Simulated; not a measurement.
Molecule: CH2NS, charge 0, multiplicity 2. It need not be the lowest isomer of its formula. SMILES: N[C]=S

Atoms: C1, N2, S3, H4, H5. Bonds: C1-N2, C1-S3, N2-H4, N2-H5.

Optimised bond lengths (Å) and angles (degrees) at several levels: HF/def2-TZVP with the program; SVWN5/def2-TZVP with the program; PBE/def2-TZVP with the program; r2SCAN/def2-TZVP with the program; B3LYP-D3(BJ)/def2-TZVP with the program; PBE0/def2-TZVP with the program; MP2/def2-TZVP with the program.

| coordinate | HF/def2-TZVP | SVWN5/def2-TZVP | PBE/def2-TZVP | r2SCAN/def2-TZVP | B3LYP-D3(BJ)/def2-TZVP | PBE0/def2-TZVP | MP2/def2-TZVP |
|---|---|---|---|---|---|---|---|
| C1-N2 | 1.303 | 1.305 | 1.319 | 1.313 | 1.313 | 1.309 | 1.320 |
| C1-S3 | 1.587 | 1.585 | 1.600 | 1.592 | 1.593 | 1.587 | 1.585 |
| N2-H4 | 0.992 | 1.018 | 1.015 | 1.008 | 1.007 | 1.006 | 1.007 |
| N2-H5 | 0.997 | 1.030 | 1.026 | 1.017 | 1.016 | 1.014 | 1.014 |
| N2-C1-S3 | 138.2 | 137.2 | 136.8 | 137.2 | 136.9 | 137.5 | 136.6 |
| C1-N2-H4 | 120.5 | 120.8 | 120.5 | 120.6 | 120.6 | 120.5 | 120.3 |
| C1-N2-H5 | 121.5 | 122.3 | 122.7 | 122.3 | 122.4 | 122.2 | 122.0 |
| H4-N2-H5 | 118.0 | 116.9 | 116.8 | 117.2 | 117.0 | 117.2 | 117.8 |
